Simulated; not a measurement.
One composition, many first guesses: Al(Me)(OiPr). Multiplicity 2 throughout.

Start A:

```xyz
16

Al     0.5489     0.1332     1.8691
C     -0.1092     1.4384     3.2992
H     -0.5576     0.9160     4.1472
H     -0.8528     2.1442     2.9195
H      0.7294     2.0252     3.6863
O      0.0953    -0.0908     0.2932
C     -0.2867    -0.2735    -1.0443
C     -0.5335    -1.7554    -1.3100
C      0.7923     0.2816    -1.9704
H     -1.2217     0.2842    -1.2042
H      0.3799    -2.3185    -1.1277
H     -0.8501    -1.9098    -2.3389
H     -1.3076    -2.1271    -0.6417
H      0.9524     1.3369    -1.7614
H      1.7272    -0.2523    -1.8047
H      0.4935     0.1679    -3.0110
```
Charge 0, spin multiplicity 2.

The numbers are results of PBE0/def2-TZVP, unrestricted as run, not measurements.

```csv
,start,first stationary point,final structure,point group,ΔE (kcal/mol)
A,reference geometry (rough xTB geometry),very flat minimum,"same bonds, bent, 114°; against C: another conformation, Al–O–C–C torsions 39/86° against 118/119°",C1,0.5
B,ligands placed rigidly round Al1: bent 120,very flat minimum,"same bonds, bent, 114°; against C: another conformation, Al–O–C–C torsions 8/117° against 118/119°",C1,0.5
C,"ligands placed rigidly round Al1: bent 120, second arrangement",minimum,"same bonds, bent, 115°",Cs,0.0
D,ligands placed rigidly round Al1: bent 90,very flat minimum,"same bonds, bent, 115°; against C: another conformation, Al–O–C–C torsions 7/118° against 118/119°",C1,0.5
E,"ligands placed rigidly round Al1: linear, second arrangement",minimum,"same bonds, bent, 115°",Cs,0.0
F,ligands placed rigidly round Al1: linear,very flat minimum,"same bonds, bent, 114°; against C: another conformation, Al–O–C–C torsions 7/117° against 118/119°",C1,0.5
G,"ligands placed rigidly round Al1: bent 150, second arrangement",minimum,"same bonds, bent, 115°",Cs,0.0
```

ΔE is the electronic energy of the final structure above the lowest one found. Bonds are judged by distance (1.2 times the sum of covalent radii, 1.32 for bridging hydrogen, 1.5 where pieces are held stiffly; atoms across a flat four-ring of two O, N, S or halogen bridges, and doubly bridged s-block atoms, are not joined). These are local relaxations, not a global search.
